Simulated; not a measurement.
All-electron atom: Rb III in [Ar] 3d10 4s2 4p5.

Method: Dirac Kohn-Sham, exchange-only LDA, spin-unpolarised, spherical densities, finite nucleus; open shells fill j = l - 1/2 first; Fermi nuclear charge, rms radius 4.2036 fm; computed with a radial shooting solver on a logarithmic mesh with Libxc functionals.

Energy parts (eV):
| part | energy |
|---|---|
| total | -80911.139 |
| kinetic | 83255.291 |
| electron-nucleus | -194950.118 |
| Hartree | 33322.555 |
| exchange | -2538.867 |

Orbitals (lengths in bohr, moments of r in powers of bohr; r(90%) holds 90 % of the orbital's charge):
| orbital | occ. | eigenvalue (eV) | <r> | r(90%) | small-component weight |
|---|---|---|---|---|---|
| 1s1/2 | 2 | -15021.43 | 0.04034 | 0.0722 | 1.80e-02 |
| 2s1/2 | 2 | -2022.234 | 0.1778 | 0.275 | 3.60e-03 |
| 2p1/2 | 2 | -1837.383 | 0.1524 | 0.249 | 3.60e-03 |
| 2p3/2 | 4 | -1776.721 | 0.1565 | 0.255 | 3.51e-03 |
| 3s1/2 | 2 | -314.8236 | 0.5115 | 0.760 | 8.95e-04 |
| 3p1/2 | 2 | -248.5865 | 0.5123 | 0.781 | 8.45e-04 |
| 3p3/2 | 4 | -239.4506 | 0.5229 | 0.796 | 8.19e-04 |
| 3d3/2 | 4 | -123.0617 | 0.5233 | 0.853 | 7.02e-04 |
| 3d5/2 | 6 | -121.5094 | 0.5271 | 0.859 | 6.95e-04 |
| 4s1/2 | 2 | -48.9032 | 1.424 | 2.09 | 1.65e-04 |
| 4p1/2 | 2 | -33.0254 | 1.623 | 2.43 | 1.28e-04 |
| 4p3/2 | 3 | -32.0347 | 1.656 | 2.48 | 1.24e-04 |

The highest occupied level is 4p3/2 at -32.035 eV. For comparison, the ionisation energy in NIST's Atomic Spectra Database is 39.247 eV (semi-empirical). In exact Kohn-Sham theory the highest level is minus the ionisation energy, but local and semilocal functionals leave it too shallow, through self-interaction and a potential that decays too fast; potentials with the right tail come closer.

Beside tabulated values, note that spin-unpolarised runs miss the spin-polarisation part of the exchange energy of open shells.

Cost: the run behind this took 0.11 s on one thread (processor not recorded).
